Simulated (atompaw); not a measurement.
## LDA (PW92) PAW (atompaw) dataset for lead, scalar-relativistic all-electron reference.

The input file (atompaw 4.2.0.5):

```
Pb 82
LDA-PW scalarrelativistic loggrid 2001 logderivrange -12 5 426
6 6 5 4 0 0
6 1 1.5
0 0 0
c
c
c
c
c
v
c
c
c
c
v
c
c
v
v
3
2.15 2.05 1.70 1.70
y
-0.15
n
y
2.8
n
y
1.2
n
y
-9.55
n
custom rrkj vanderbiltortho sinc
bessel
2.15
1.75
2.15
2.15
2.15
2.15
0.70
0.70
PWSCFOUT
UPFDX 0.0125d0 UPFXMIN -7.d0 UPFZMESH 82.d0
END
```

Command:

```bash
atompaw < Pb.input > Pb.log
```

Resulting log (summary file):

```
[... start of the log left out ...]
         rc =    2.1555792419468931
        irc =         1476
   rc_shape =    2.0541699132602007
    rc_vloc =    1.7057489220306423
    rc_core =    1.7057489220306423
   Vloc: truncated form - Vps(r)=A.sin(qr)/r for r<rc
   Projector type: RRKJ pseudization + Vanderbilt ortho.
   Sinc^2 compensation charge shape zeroed at   2.0542E+00

 Number of basis functions     8
 No.   n  nodes  l      Energy         Cp coeff         Occ
  1    6    5    0   -0.1160876E+01 -0.5178488E+01  0.2000000E+01
  2  999    6    0   -0.1500000E+00 -0.3784293E+01  0.0000000E+00
  3    6    4    1   -0.4984490E+00  0.4329588E+02  0.1500000E+01
  4  999    5    1    0.2800000E+01  0.1047399E+01  0.0000000E+00
  5    5    2    2   -0.1834827E+01 -0.1048658E+01  0.1000000E+02
  6  999    3    2    0.1200000E+01  0.5606431E+01  0.0000000E+00
  7    4    0    3   -0.1006483E+02 -0.3123401E+01  0.1400000E+02
  8  999    1    3   -0.9550000E+01 -0.2920057E+03  0.0000000E+00

 Eigenvalues of overlap operator (in the basis of projectors):
    1       -4.60212746E-01
    2        1.83759296E-01
    3        1.88925328E+00
    4        3.22598209E+00
    5        1.26169423E+01
    6        5.65836435E+01
    7        1.28676873E+02
    8        2.91281715E+03

The overlap operator has at least one negative eigenvalue!
It might be not positive definite...
Program is stopping.
This probably means that your projectors are too similar
or that your PAW basis is incomplete.
Advice: try to change your input parameters (f.i. : reference energies).
```

The run stopped because the overlap operator built from these waves and projectors is not positive definite.

The run took about 10 s on one core of a shared server CPU.
